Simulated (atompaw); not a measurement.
## astatine (At) PAW (atompaw): all-electron and pseudo phase curves

astatine (At), PAW, made with atompaw 4.2.0.5 (LDA (PW92), non-relativistic). Core [Kr] 4d10 4f14 5s2, reference 5p6 5d10 6s2 6p5. Waves: 6s (bound): rc 1.95 bohr; 6s channel at 0.7 Ry: rc 1.95 bohr; 5p (bound): rc 1.60 bohr; 6p (bound): rc 1.95 bohr; 5d (bound): rc 1.95 bohr; 5d channel at 1.85 Ry: rc 1.95 bohr. Local part: vpsmatchnc scheme with l = 3 at -0.5 Ry, radius 1.85 bohr. Core correction: smooth core density matched at 1.20 bohr. Augmentation charge: sinc compensation charge, radius 1.70 bohr; PAW radius 1.95 bohr; waves and projectors: custom rrkj vanderbiltortho.

The phase is arctan(r·u′/u) with u = r·R(r), unwrapped; energies in Ry, scanned from -10 to 5 Ry. A pole is an energy at which the radial function vanishes at the test radius. The pseudo phase is shifted by a multiple of π to meet the all-electron one at the reference energy, and phase errors are pseudo minus all-electron; the curves can meet again beyond the range given. Levels narrower than the energy grid can be missing from the lists of poles.

```tsv
channel	radius (bohr)	reference energy (Ry)	poles, all-electron	poles, pseudo	unbroken range about the reference energy with phases within 0.05 rad	phase error 1 Ry above the reference energy (rad)
s	1.95	-1.12	4.02	3.91	the whole range	-0.000
p	1.95	-0.51	-7.92	-7.92, 3.60	below 0.9	-0.032
d	1.95	-3.29	-2.84	-2.84	the whole range	-0.002
```

Note: ghost state, extra bound levels that the all-electron valence spectrum of the same l lacks: s at -340.7 eV. A true bound ghost makes a file unfit for plane-wave use.

Phases in the d channel:

```json
{"E (Ry)": "-10.00", "all-electron": "1.396", "pseudo": "1.394"}
{"E (Ry)": "-9.76", "all-electron": "1.393", "pseudo": "1.391"}
{"E (Ry)": "-9.52", "all-electron": "1.391", "pseudo": "1.389"}
{"E (Ry)": "-9.28", "all-electron": "1.388", "pseudo": "1.385"}
{"E (Ry)": "-9.04", "all-electron": "1.384", "pseudo": "1.382"}
{"E (Ry)": "-8.80", "all-electron": "1.381", "pseudo": "1.379"}
{"E (Ry)": "-8.56", "all-electron": "1.377", "pseudo": "1.375"}
{"E (Ry)": "-8.32", "all-electron": "1.374", "pseudo": "1.371"}
{"E (Ry)": "-8.08", "all-electron": "1.370", "pseudo": "1.367"}
{"E (Ry)": "-7.84", "all-electron": "1.365", "pseudo": "1.363"}
{"E (Ry)": "-7.60", "all-electron": "1.361", "pseudo": "1.358"}
{"E (Ry)": "-7.36", "all-electron": "1.355", "pseudo": "1.353"}
{"E (Ry)": "-7.12", "all-electron": "1.350", "pseudo": "1.347"}
{"E (Ry)": "-6.88", "all-electron": "1.344", "pseudo": "1.341"}
{"E (Ry)": "-6.64", "all-electron": "1.337", "pseudo": "1.334"}
{"E (Ry)": "-6.40", "all-electron": "1.329", "pseudo": "1.326"}
{"E (Ry)": "-6.16", "all-electron": "1.320", "pseudo": "1.317"}
{"E (Ry)": "-5.92", "all-electron": "1.310", "pseudo": "1.307"}
{"E (Ry)": "-5.68", "all-electron": "1.298", "pseudo": "1.295"}
{"E (Ry)": "-5.44", "all-electron": "1.283", "pseudo": "1.280"}
{"E (Ry)": "-5.20", "all-electron": "1.265", "pseudo": "1.262"}
{"E (Ry)": "-4.96", "all-electron": "1.242", "pseudo": "1.238"}
{"E (Ry)": "-4.72", "all-electron": "1.210", "pseudo": "1.206"}
{"E (Ry)": "-4.48", "all-electron": "1.163", "pseudo": "1.159"}
{"E (Ry)": "-4.24", "all-electron": "1.086", "pseudo": "1.081"}
{"E (Ry)": "-4.00", "all-electron": "0.933", "pseudo": "0.926"}
{"E (Ry)": "-3.76", "all-electron": "0.511", "pseudo": "0.501"}
{"E (Ry)": "-3.52", "all-electron": "-0.620", "pseudo": "-0.623"}
{"E (Ry)": "-3.28", "all-electron": "-1.274", "pseudo": "-1.274"}
{"E (Ry)": "-3.04", "all-electron": "-1.486", "pseudo": "-1.486"}
{"E (Ry)": "-2.80", "all-electron": "-1.584", "pseudo": "-1.585"}
{"E (Ry)": "-2.56", "all-electron": "-1.641", "pseudo": "-1.643"}
{"E (Ry)": "-2.32", "all-electron": "-1.681", "pseudo": "-1.682"}
{"E (Ry)": "-2.08", "all-electron": "-1.711", "pseudo": "-1.712"}
{"E (Ry)": "-1.84", "all-electron": "-1.736", "pseudo": "-1.737"}
{"E (Ry)": "-1.60", "all-electron": "-1.757", "pseudo": "-1.759"}
{"E (Ry)": "-1.36", "all-electron": "-1.777", "pseudo": "-1.779"}
{"E (Ry)": "-1.12", "all-electron": "-1.796", "pseudo": "-1.798"}
{"E (Ry)": "-0.88", "all-electron": "-1.815", "pseudo": "-1.817"}
{"E (Ry)": "-0.64", "all-electron": "-1.834", "pseudo": "-1.836"}
{"E (Ry)": "-0.40", "all-electron": "-1.854", "pseudo": "-1.856"}
{"E (Ry)": "-0.16", "all-electron": "-1.876", "pseudo": "-1.877"}
{"E (Ry)": "0.08", "all-electron": "-1.899", "pseudo": "-1.901"}
{"E (Ry)": "0.32", "all-electron": "-1.925", "pseudo": "-1.927"}
{"E (Ry)": "0.56", "all-electron": "-1.954", "pseudo": "-1.956"}
{"E (Ry)": "0.80", "all-electron": "-1.988", "pseudo": "-1.990"}
{"E (Ry)": "1.04", "all-electron": "-2.028", "pseudo": "-2.029"}
{"E (Ry)": "1.28", "all-electron": "-2.075", "pseudo": "-2.076"}
{"E (Ry)": "1.52", "all-electron": "-2.133", "pseudo": "-2.133"}
{"E (Ry)": "1.76", "all-electron": "-2.205", "pseudo": "-2.205"}
{"E (Ry)": "2.00", "all-electron": "-2.296", "pseudo": "-2.296"}
{"E (Ry)": "2.24", "all-electron": "-2.413", "pseudo": "-2.414"}
{"E (Ry)": "2.48", "all-electron": "-2.567", "pseudo": "-2.570"}
{"E (Ry)": "2.72", "all-electron": "-2.765", "pseudo": "-2.772"}
{"E (Ry)": "2.96", "all-electron": "-3.008", "pseudo": "-3.023"}
{"E (Ry)": "3.20", "all-electron": "-3.279", "pseudo": "-3.304"}
{"E (Ry)": "3.44", "all-electron": "-3.543", "pseudo": "-3.575"}
{"E (Ry)": "3.68", "all-electron": "-3.768", "pseudo": "-3.805"}
{"E (Ry)": "3.92", "all-electron": "-3.947", "pseudo": "-3.984"}
{"E (Ry)": "4.16", "all-electron": "-4.084", "pseudo": "-4.121"}
{"E (Ry)": "4.40", "all-electron": "-4.189", "pseudo": "-4.226"}
{"E (Ry)": "4.64", "all-electron": "-4.271", "pseudo": "-4.307"}
{"E (Ry)": "4.88", "all-electron": "-4.336", "pseudo": "-4.371"}
```

Run time: the atompaw run behind this needed 0.75 s of wall time on one thread (processor not recorded).
